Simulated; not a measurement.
A set of 12 reactions (atomization), with CCSD(T)/CBS values in kJ/mol:

```csv
reaction,ΔE
`C=C=N[SiH](F)F` → 2 C• + 2 F• + 3 H• + N• + Si•,3922.1
`COC(F)[TeH]` → 2 C• + F• + 5 H• + O• + Te•,3492.8
`N#C[SiH](C#N)C#N` → 3 C• + H• + 3 N• + Si•,3907.9
`[F+]1[GaH2-][F+][GaH2-]1` → 2 F• + 2 Ga• + 4 H•,2283.2
`B1NCO1` → B• + C• + 4 H• + N• + O•,3219.0
`C=[C](O)[GaH2]` → 2 C• + Ga• + 5 H• + O•,3149.3
`C[CH](C)[Ga]([OH])[OH]` → 3 C• + Ga• + 9 H• + 2 O•,5692.4
`C#CB(C)CCl` → B• + 4 C• + Cl• + 6 H•,4909.0
`P[TeH]` → 3 H• + P• + Te•,1180.0
`[BH2][SnH2][BH]F` → 2 B• + F• + 5 H• + Sn•,2743.7
`C=NC#N` → 2 C• + 2 H• + 2 N•,2612.8
`C[SiH](S)C#N` → 2 C• + 5 H• + N• + S• + Si•,3853.0
```

Program: an electronic-structure code. Geometries: PBE0-D4/def2-TZVP. ΔE: electronic, gas phase. CCSD(T)/CBS is the MP2 limit (def2-TZVPP, def2-QZVPP) plus CCSD(T) − MP2 in def2-TZVPP, frozen cores. This one scheme is used for every species, atoms too. Functionals use def2-TZVPP. B3LYP here is the variant with VWN-RPA as its local correlation; programs differ in this. Open shells (•) are unrestricted, without spin–orbit coupling. Spin–orbit coupling would lower the free atoms: a little for B, C, Cl, F, O, S, Si; clearly for Ga; strongly for Sn, Te. Elements past krypton have def2 core potentials. Bonds to Ga, Sn, Te are less sure, by a few kJ/mol each and by 10 to 20 or more in all where they break to atoms, as the def2 sets lack core-valence functions. Scalar relativity is left out up to krypton. One conformer a species, not always the lowest.

Give the mean, mean absolute and largest difference (level minus CCSD(T)/CBS, kJ/mol) for: PBE-D4, r2SCAN-D4, PBE0-D4, B3LYP-D4, ωB97X-V, ωB97M-V, B2PLYP, PBE, PBE0, B3LYP, HF/def2-TZVPP, SCS-MP2/def2-TZVPP, CCSD/def2-TZVPP, MP2/def2-QZVPP. (Estimate.)

The calculation gave: 
| level | mean | mean absolute | largest |
| --- | --- | --- | --- |
| PBE-D4 | 89.1 | 97.7 | 213.6 |
| r2SCAN-D4 | 5.6 | 15.1 | 49.7 |
| PBE0-D4 | 2.5 | 28.0 | -78.4 |
| B3LYP-D4 | -2.2 | 22.7 | -61.4 |
| ωB97X-V | 9.0 | 14.2 | 24.9 |
| ωB97M-V | 7.9 | 21.7 | 36.2 |
| B2PLYP | -30.8 | 34.5 | -86.7 |
| PBE | 71.1 | 83.4 | 192.9 |
| PBE0 | -12.8 | 32.5 | -92.2 |
| B3LYP | -31.4 | 36.5 | -101.8 |
| HF/def2-TZVPP | -1004.4 | 1004.4 | -1577.0 |
| SCS-MP2/def2-TZVPP | -36.8 | 41.3 | -72.5 |
| CCSD/def2-TZVPP | -155.8 | 155.8 | -257.1 |
| MP2/def2-QZVPP | 41.5 | 51.1 | 140.8 |

The largest T1 diagnostic in the set is 0.016, for `C=NC#N` (customary mark 0.02).

CCSD(T)/CBS is a level of theory with its own doubt, and the functionals carry their triple-zeta basis error, so these figures describe this set and don't rank the functionals.

Wall times of runs on species here (5 to 15 atoms): PBE-D4/def2-TZVPP single point (12 runs), 1.4 to 3.2 s each on 2 to 4 threads, plus one NVIDIA H100 GPU for one of the runs; r2SCAN-D4/def2-TZVPP single point (12 runs), 2.8 to 7 s each on 2 to 4 threads, plus one NVIDIA H100 GPU for one of the runs; MP2/def2-QZVPP single point (12 runs), 5.5 to 34 s each on 2 to 4 threads, plus one NVIDIA H100 GPU for one of the runs; CCSD(T)/def2-TZVPP single point (12 runs), 10 s to 4.9 min each on 2 to 4 threads, plus one NVIDIA H100 GPU for one of the runs. They ran on various AMD EPYC and Arm Neoverse processors (where recorded). Some hosts and some GPUs were shared, so the times are rough. The program was a development build.
